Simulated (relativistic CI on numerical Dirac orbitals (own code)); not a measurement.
Calculated levels, Fr2+

These numbers are calculated, not measured: Dirac-Coulomb-Breit CI, orbitals from a KLI potential per configuration, a model potential for QED, valence Slater integrals scaled by 0.85, P86 correlation estimate, and configurations built on the next ion tied to the tabulated ionisation energy (semi-empirical) (own radial code, finite nucleus).

Configurations in the expansion (outside the closed core [Xe] 4f14 5d10): 6s2 6p5, 6s2 6p4 6d, 6s2 6p4 7s, 6s2 6p4 7p, 6s2 6p4 7d, 6s2 6p4 8s, 6s2 6p4 6f, 6s2 6p4 7f, 6s 6p6, 6s2 6p3 6d2, 6s2 6p3 5f2, 6s 6p5 6d, 6s2 6p4 5f, 6s2 6p4 8p, 6s2 6p3 6f2, 6s2 6p4 5g, 6s2 6p4 8d, 6s 6p5 6f, 6s2 6p4 8f, 6s2 6p3 5f 6d, 6s2 6p3 6d 6f, 6p5 6d2, 6s2 6p3 6d 7s, 6s2 6p3 7s2. Levels of other configurations are missing.

The lowest level is 6s2 6p5 2P°_3/2, with 98 % of that term; Hund's rules for 6s2 6p5 give 2P° with J = 3/2, in agreement.

| No. | Configuration | Term | J | E (cm⁻¹) | % | Next component (%) | Landé g |
| --- | --- | --- | --- | --- | --- | --- | --- |
| 1 | 6s2 6p5 | 2P° | 3/2 | 0.0 | 98 | 1 6s2 6p3 6d2 2P° | 1.334 |
| 2 | 6s2 6p5 | 2P° | 1/2 | 39782.7 | 97 | 1 6s2 6p3 6d2 2P° | 0.665 |
| 3 | 6p4(3P) 6d | 4D | 3/2 | 136655.1 | 42 | 27 2D | 1.196 |
| 4 | 6p4(3P) 6d | 4D | 5/2 | 136954.3 | 56 | 16 2D | 1.296 |
| 5 | 6p4(3P) 6d | 4P | 1/2 | 137109.4 | 40 | 20 2P | 1.724 |
| 6 | 6p4(3P) 6d | 4D | 7/2 | 138019.3 | 57 | 21 4F | 1.327 |
| 7 | 6p4(3P) 6d | 2P | 1/2 | 138676.8 | 49 | 20 2S | 1.164 |
| 8 | 6p4(3P) 7s | 4P | 5/2 | 139193.7 | 73 | 22 2D | 1.494 |
| 9 | 6p4(3P) 7s | 2P | 3/2 | 140795.9 | 43 | 21 2D | 1.230 |
| 10 | 6p4(3P) 6d | 4F | 9/2 | 140871.2 | 73 | 25 2G | 1.276 |
| 11 | 6p4(3P) 6d | 2F | 7/2 | 142554.4 | 54 | 28 2G | 1.089 |
| 12 | 6p4(1S) 6d | 2D | 3/2 | 150636.6 | 40 | 23 4P | 1.137 |
| 13 | 6p4(1S) 6d | 2D | 5/2 | 153816.3 | 35 | 32 2F | 1.208 |
| 14 | 6p4(1S) 7s | 2S | 1/2 | 154211.8 | 48 | 32 4P | 2.041 |
| 15 | 6p4(1S) 6d | 2D | 3/2 | 156893.2 | 35 | 29 4F | 0.892 |
| 16 | 6p4(1S) 6d | 2D | 5/2 | 158891.3 | 41 | 33 4F | 1.126 |
| 17 | 6s 6p6‡ | 2S | 1/2 | 163702.1 | 41 | 36 6s2 6p4 6d 4P | 2.087 |
| 18 | 6p4(3P) 7p | 4P° | 3/2 | 165527.1 | 39 | 24 2P° | 1.522 |
| 19 | 6p4(3P) 7p | 2D° | 5/2 | 165820.0 | 34 | 30 4D° | 1.254 |
| 20 | 6p4(3P) 7p | 2P° | 1/2 | 172042.0 | 61 | 22 2S° | 1.277 |
| 21 | 6p4(3P) 7p | 2D° | 5/2 | 172305.4 | 47 | 44 4P° | 1.353 |
| 22 | 6p4(3P) 7p | 4D° | 7/2 | 172517.4 | 74 | 25 2F° | 1.357 |
| 23 | 6p4(3P) 6d | 4D | 1/2 | 173628.4 | 74 | 17 2P | 0.278 |
| 24 | 6p4(3P) 6d | 4D | 3/2 | 176785.8 | 40 | 16 2D | 1.152 |
| 25 | 6p4(3P) 7p | 2P° | 3/2 | 176989.8 | 48 | 22 2D° | 1.356 |
| 26 | 6p4(1S) 7p | 2P° | 1/2 | 178647.2 | 47 | 30 4D° | 0.731 |
| 27 | 6p4(3P) 6d | 4F | 7/2 | 179131.5 | 46 | 33 4D | 1.284 |
| 28 | 6p4(3P) 5f | 4F° | 7/2 | 179183.8 | 60 | 14 2F° | 1.191 |
| 29 | 6p4(3P) 5f | 4F° | 5/2 | 179188.9 | 49 | 26 2F° | 1.032 |
| 30 | 6p4(3P) 7s | 4P | 3/2 | 179309.6 | 53 | 28 6s2 6p4 6d 2P | 1.495 |
| 31 | 6p4(3P) 5f | 4F° | 9/2 | 179819.4 | 58 | 22 2G° | 1.254 |
| 32 | 6p4(1D) 5f | 2D° | 3/2 | 180309.0 | 45 | 33 4F° | 0.745 |
| 33 | 6p4(1D) 6d | 2D | 5/2 | 181255.3 | 30 | 29 4F | 1.210 |
| 34 | 6p4(3P) 5f | 4G° | 11/2 | 182623.9 | 70 | 27 2H° | 1.222 |
| 35 | 6p4(3P) 7s | 2P | 1/2 | 183316.2 | 64 | 31 4P | 1.314 |
| 36 | 6p4(3P) 5f | 2G° | 9/2 | 183462.9 | 49 | 28 2H° | 1.063 |
| 37 | 6p4(3P) 6d | 2F | 5/2 | 184189.7 | 66 | 14 4P | 1.017 |
| 38 | 6p4(3P) 5f | 4D° | 1/2 | 184217.5 | 67 | 26 2P° | 0.205 |
| 39 | 6p4(3P) 6d | 2P | 3/2 | 184244.9 | 39 | 19 6s2 6p4 7s 4P | 1.342 |
| 40 | 6p4(1S) 7p | 2P° | 3/2 | 185205.0 | 33 | 14 6s2 6p4 5f 4D° | 1.240 |
| 41 | 6p4(1D) 6d | 2G | 7/2 | 185343.2 | 61 | 25 2F | 0.998 |
| 42 | 6p4(1D) 6d | 2G | 9/2 | 186302.6 | 72 | 25 4F | 1.169 |
| 43 | 6p4(3P) 5f | 4D° | 3/2 | 186567.5 | 23 | 21 6s2 6p4 7p 2P° | 1.218 |
| 44 | 6p4(1D) 7s | 2D | 5/2 | 187043.1 | 24 | 21 6s2 6p4 6d 2D | 1.255 |
| 45 | 6p4(3P) 5f | 2F° | 5/2 | 187124.1 | 41 | 27 4D° | 1.101 |

Energies count from the lowest computed level; ° marks odd parity. Percentages are summed over parent terms; the parents shown are those of the largest component, closed shells are left out there. ‡ marks configurations that were not tied to measured data.

The mean weight of the leading LS term, summed over parents, in these 45 levels is 52 %, and that of the leading jj configuration (from the same eigenvectors) 80 %, so jj coupling describes them better and the LS labels are nominal.

Configurations that consist of the next ion and one excited electron were tied to the tabulated ionisation energy; Rydberg ones are usually within 1,000 to 3,000 cm⁻¹ and the lowest ones within about 6,000 (9,000 in d shells), while levels on excited terms of the next ion carry the error of that term, and the other configurations can be misplaced by 10,000 cm⁻¹ or more. Rates follow the energies as ν³ (E1, M1) or ν⁵ (E2), so rates, branching and lifetimes can be off by large factors. The fine structure of a lone outer electron comes out too small, for d and f at times inverted, and misplaced configurations move strength between like terms.

LS names give the leading component of a level, which can be under half, so a name can repeat, a term be missing and a line seem to break the LS rules.

The run behind this took 8 s (wall time) on one thread (processor not recorded).
